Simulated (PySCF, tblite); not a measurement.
Isomers of [C7H7NO]+ (charge +1 and doublet state), one GFN2-xTB conformer each. Single-point energies are computed at B3LYP/pcH-1 (PySCF, gas phase, no added dispersion term), electronic only. GFN2-xTB treats the open shell by occupation alone, and not every SCF solution was tested for stability.

```tsv
SMILES	GFN2-xTB relative energy (kJ/mol)
[CH]1[CH+]N=CC2=C1COC2	0.0
N#C[C@@H]1C[CH+][CH]C(=O)C1	203.6
NC(=O)[C+]1[CH][C@@H]2[C@@H]3[C@H]1[C@H]23	209.5
CC(=O)[C+]1[CH]C=CC=N1	34.7
[NH2+]c1ccccc1C=O	16.8
[H]/[C+]=[C]/C(=O)NCC#CC	327.4
```

Conformers: `[N:1]#[C:2][C@@H:3]1[CH2:4][CH+:5][CH:6][C:7](=[O:8])[CH2:9]1` (charge +1 and doublet state) with C2–C3–C4–C5 -168°, C3–C4–C5–C6 19°, C4–C5–C6–C7 2°, C5–C6–C7–O8 -177°; `[NH2:1][C:2](=[O:3])[C+:4]1[CH:5][C@@H:6]2[C@@H:7]3[C@H:8]1[C@H:9]23` (charge +1 and doublet state) with H–N1–C2–O3 -2° and -179°, N1–C2–C4–C5 -136°; `[CH3:1][C:2](=[O:3])[C+:4]1[CH:5][CH:6]=[CH:7][CH:8]=[N:9]1` (charge +1 and doublet state) with C1–C2–C4–C5 180°; `[NH2+:1][c:2]1[cH:3][cH:4][cH:5][cH:6][c:7]1[CH:8]=[O:9]` (charge +1 and doublet state) with H–N1–C2–C3 -6° and 180°, C6–C7–C8–O9 179°; `[H]/[C+:1]=[C:2]/[C:3](=[O:4])[NH:5][CH2:6][C:7]#[C:8][CH3:9]` (charge +1 and doublet state) with C2–C3–N5–C6 172°, C3–N5–C6–C7 153°.

Question: What does B3LYP/pcH-1 give for the same structures?

Answer: 
| SMILES | B3LYP/pcH-1 E (Eh) | B3LYP/pcH-1 (kJ/mol) | GFN2-xTB (kJ/mol) | point group |
| --- | --- | --- | --- | --- |
| [NH2+]c1ccccc1C=O | -400.68080 | 0.0 | 16.8 | near Cs |
| CC(=O)[C+]1[CH]C=CC=N1 | -400.63023 | 132.7 | 34.7 | Cs |
| [CH]1[CH+]N=CC2=C1COC2 | -400.60102 | 209.4 | 0.0 | – |
| N#C[C@@H]1C[CH+][CH]C(=O)C1 | -400.57397 | 280.5 | 203.6 | C1 |
| NC(=O)[C+]1[CH][C@@H]2[C@@H]3[C@H]1[C@H]23 | -400.56203 | 311.8 | 209.5 | C1 |
| [H]/[C+]=[C]/C(=O)NCC#CC | -400.50911 | 450.8 | 327.4 | C1 |

GFN2-xTB puts [CH]1[CH+]N=CC2=C1COC2 lowest instead; measured from each level's own lowest isomer, the values differ by up to 209.4 kJ/mol ([CH]1[CH+]N=CC2=C1COC2: 0.0 against 209.4). 

Question: What happens when harmonic zero-point energies from GFN2-xTB frequencies are added?

Answer: 
```
                                    SMILES  ZPE (kJ/mol)  electronic (kJ/mol)  with ZPE (kJ/mol)
                         [NH2+]c1ccccc1C=O         314.6                  0.0                0.0
                    CC(=O)[C+]1[CH]C=CC=N1         313.5                132.7              131.6
                    [CH]1[CH+]N=CC2=C1COC2         315.2                209.4              210.0
               N#C[C@@H]1C[CH+][CH]C(=O)C1         313.6                280.5              279.4
NC(=O)[C+]1[CH][C@@H]2[C@@H]3[C@H]1[C@H]23         314.0                311.8              311.2
                  [H]/[C+]=[C]/C(=O)NCC#CC         297.8                450.8              434.0
```

The zero-point energies span 17.4 kJ/mol. The order is unchanged.

Wall-clock times with 16 atoms in the input: PySCF (6 runs), 73 s to 3.5 min each. They ran on one thread of various Arm Neoverse and Intel Xeon processors. The hosts were shared with other jobs, which can slow a run.
